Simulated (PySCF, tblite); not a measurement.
Isomers of C5H11Si2 (doublet state). Computed values, GFN2-xTB/tblite, gas phase, harmonic and unscaled. Against measured fundamentals such values can be off by several per cent, at times by over 20. Modes of hydrogen on silicon can be 10 to 20 % off. One conformer each. Open shells enter through the occupations alone, without spin polarisation, and single modes of such species can be off by tens of per cent.

Electronic energies: B3LYP/pcH-1 single points on the GFN2-xTB geometries (PySCF, gas phase).

| SMILES | electronic energy, lowest = 0 (kJ/mol) |
| --- | --- |
| C=C(C)/C([SiH2])=C\[SiH3] | 115.1 |
| [CH2]C(=C)[SiH]1C[SiH2]C1 | 0.0 |
| C#C[C@H]([SiH3])[CH]C[SiH3] | 210.7 |
| C=C(C)/C([SiH3])=C\[SiH2] | 112.5 |
| [H]/[C]=C(C)\C([SiH3])=C/[SiH3] | 209.5 |

**Question.** How do GFN2-xTB zero-point energies change the relative energies?

**Answer.** 
| SMILES | ZPE (kJ/mol) | of it from modes above 1550 cm⁻¹ | electronic (kJ/mol) | with ZPE, lowest = 0 (kJ/mol) | lowest mode (cm⁻¹) | rings |
| --- | --- | --- | --- | --- | --- | --- |
| [CH2]C(=C)[SiH]1C[SiH2]C1 | 348.8 | 186.4 | 0.0 | 0.0 | 34 | 1 |
| C=C(C)/C([SiH3])=C\[SiH2] | 340.6 | 186.7 | 112.5 | 104.2 | 60 | 0 |
| C=C(C)/C([SiH2])=C\[SiH3] | 339.7 | 187.4 | 115.1 | 106.1 | 41 | 0 |
| [H]/[C]=C(C)\C([SiH3])=C/[SiH3] | 328.6 | 191.8 | 209.5 | 189.3 | 40 | 0 |
| C#C[C@H]([SiH3])[CH]C[SiH3] | 327.8 | 186.7 | 210.7 | 189.7 | 48 | 0 |

The zero-point energies span 21.0 kJ/mol, from `C#C[C@H]([SiH3])[CH]C[SiH3]` to `[CH2]C(=C)[SiH]1C[SiH2]C1`. The order is unchanged.

**Question.** And how do the electronic energies of GFN2-xTB itself compare?

**Answer.** `[CH2]C(=C)[SiH]1C[SiH2]C1` 87.7; `C=C(C)/C([SiH3])=C\[SiH2]` 0.0; `C=C(C)/C([SiH2])=C\[SiH3]` 11.4; `[H]/[C]=C(C)\C([SiH3])=C/[SiH3]` 127.8; `C#C[C@H]([SiH3])[CH]C[SiH3]` 93.8 kJ/mol, lowest = 0. Against the energies above, taken from the same isomer `[CH2]C(=C)[SiH]1C[SiH2]C1`, the largest difference is 204.6 kJ/mol.

**Question.** What do entropy and thermal enthalpy add at 298.15 K and 1 bar (rigid rotor, harmonic oscillator, one conformer each)?

**Answer.** 
```
                         SMILES  point group  symmetry number  S (J/(mol K))  H − H(0) (kJ/mol)  ZPE + H − H(0) − TS (kJ/mol)
      [CH2]C(=C)[SiH]1C[SiH2]C1           Cs                1          416.4              29.23                         253.9
      C=C(C)/C([SiH3])=C\[SiH2]           C1                1          427.3              31.46                         244.6
      C=C(C)/C([SiH2])=C\[SiH3]           C1                1          438.7              32.46                         241.4
[H]/[C]=C(C)\C([SiH3])=C/[SiH3]           C1                1          443.4              32.88                         229.2
    C#C[C@H]([SiH3])[CH]C[SiH3]           C1                1          444.8              32.91                         228.1
```

S holds R ln(2S + 1) for the spin.

Wall times with 18 atoms in the input: PySCF (5 runs), 85 s to 1.8 min each. They ran on one thread of various AMD EPYC and Arm Neoverse processors. Each time covers all that its run computed. The hosts were shared with other jobs, which can slow a run.
